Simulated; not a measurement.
Total energies of Al(CNMe)H3 (C₂H₆AlN) from the program at PBE0-D4/def2-TZVP, gas phase (1 Eh = 27.2114 eV = 2625.5 kJ/mol). The reference geometry is relaxed at r2SCAN-D4/def2-SVP.

```csv
state,geometry,energy (Eh)
charge 0 singlet,reference,-376.72677
charge 1 doublet,reference,-376.37520
charge 1 doublet,relaxed at r2SCAN-D4/def2-SVP,-376.40082
free Al atom (doublet),–,-242.24894
free C atom (triplet),–,-37.80537
free N atom (quartet),–,-54.54382
free H atom (doublet),–,-0.50104
```

Problem. Work out the vertical ionisation energy to the doublet.

Solution. E(charge 1 doublet) − E(charge 0 singlet) = -376.37520 − (-376.72677) = 0.35157 Eh = 9.57 eV. For comparison, −ε of the highest occupied level is 7.34 eV at this level, 2.23 eV less.

Problem. How much does the charge 1 doublet relax, and what is the adiabatic ionisation energy?

Solution. Relaxation: -376.37520 − (-376.40082) = 0.02562 Eh = 0.70 eV. Adiabatic ionisation energy: 0.32595 Eh = 8.87 eV, without zero-point energy. 

Problem. What is the binding energy per atom against free atoms?

Solution. Atoms: 1 × (-242.24894) + 2 × (-37.80537) + 1 × (-54.54382) + 6 × (-0.50104) = -375.40974 Eh. Binding: -375.40974 − (-376.72677) = 1.31703 Eh = 35.84 eV, or 3.58 eV for each of 10 atoms (no zero-point energy, no counterpoise term).

Time and hardware: 3 timed runs behind this (PBE0-D4/def2-TZVP single point; inputs of 10 atoms) needed 2.3 to 4 s of wall time each, on 4 threads of Arm Neoverse V1. Launch command: `dft run in.yaml --threads 4 --pin off --events-out ev --progress --plain --max-ram 3916MiB`. The hosts were shared with other jobs. The program was a development build.
